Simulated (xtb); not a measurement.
xtb input:

```bash
xtb mol.xyz --gfn 1 --opt tight --chrg 0 --uhf 0
```
mol.xyz:
```
2

In    -0.00000000    -0.00000000    -1.45691039
I      0.00000000     0.00000000     1.34695489
```

### Question
Predict the final energy.

### Answer
-5.55846 Eh (GFN1-xTB).
